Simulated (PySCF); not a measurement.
(OMe)2Zr(OSiH2)2O, C₂H₁₀O₅Si₂Zr (singlet state).
Cartesian coordinates in Å at the PBE0-D3(BJ)/def2-SVP level; atoms count from 1:
```xyz
20
C2H10O5Si2Zr angstrom
Zr    -0.3787    0.1095    0.0268
O     -1.7417   -0.9919    0.8179
C     -2.7136   -1.8090    1.3672
O     -1.0685    1.7382   -0.7269
C     -1.6123    2.8811   -1.2852
O      0.6859   -0.8927   -1.2896
Si     2.2827   -1.3249   -1.4065
O      3.0788   -0.7589   -0.0598
Si     2.7038    0.0810    1.3263
O      1.0905    0.4636    1.2873
H     -2.4298   -2.8732    1.2847
H     -3.6823   -1.6775    0.8526
H     -2.8644   -1.5811    2.4371
H     -1.2557    3.7850   -0.7608
H     -1.3300    2.9742   -2.3489
H     -2.7154    2.8674   -1.2276
H      2.4066   -2.8079   -1.4464
H      2.8923   -0.7058   -2.6150
H      3.5219    1.3237    1.3651
H      2.9923   -0.7868    2.5010
```

Level of theory: TDDFT wB97X-D/def2-SVPD, vertical, gas phase, core orbitals frozen in the response, def2 core potentials past Kr in PySCF 2.14.0, density-fitted response routines. Spin–orbit coupling is left out.

Transition dipole moments from the ground state, in atomic units and in the frame of the coordinates above (overall signs are arbitrary), for the states with f of 0.002 or more among the lowest 10:

```json
{"state": "S1", "E (hartree)": "0.2487", "μx": "-0.021", "μy": "-0.138", "μz": "0.070"}
{"state": "S3", "E (hartree)": "0.2537", "μx": "0.042", "μy": "0.086", "μz": "0.160"}
{"state": "S4", "E (hartree)": "0.2582", "μx": "0.039", "μy": "0.054", "μz": "0.139"}
{"state": "S6", "E (hartree)": "0.2659", "μx": "-0.045", "μy": "-0.073", "μz": "0.090"}
{"state": "S10", "E (hartree)": "0.2758", "μx": "-0.147", "μy": "-0.398", "μz": "0.254"}
```

**Question.** What oscillator strength does each state have?

**Answer.** f = (2/3) ΔE |μ|² with ΔE in hartree (27.2114 eV).

```tsv
state	|μ|² (au)	|μ| (D)	f
S1	0.024	0.40	0.004
S3	0.035	0.47	0.006
S4	0.024	0.39	0.004
S6	0.015	0.32	0.003
S10	0.244	1.26	0.045
```

**Question.** Which bond between heavy atoms lies closest to the direction of the S10 transition dipole?

**Answer.** O2–C3 and Zr1–O2, at 27° from it; next Zr1–O4 at 39°.

**Question.** What peak molar absorption coefficient would the strongest computed level give as a lone Gaussian band 0.3 eV wide at half height?

**Answer.** ε(max) = 2.175×10⁸ f / FWHM, with the width in cm⁻¹. S10: 2.175×10⁸ × 0.0449 / 2420 ≈ 4000 L mol⁻¹ cm⁻¹.

Run time: a run of the TDDFT wB97X-D/def2-SVPD calculation behind this (20 atoms in its input) took 4.6 min on one thread of Arm Neoverse V1, with a peak memory of 1.8 GiB. The host was shared with other jobs, which can slow a run.
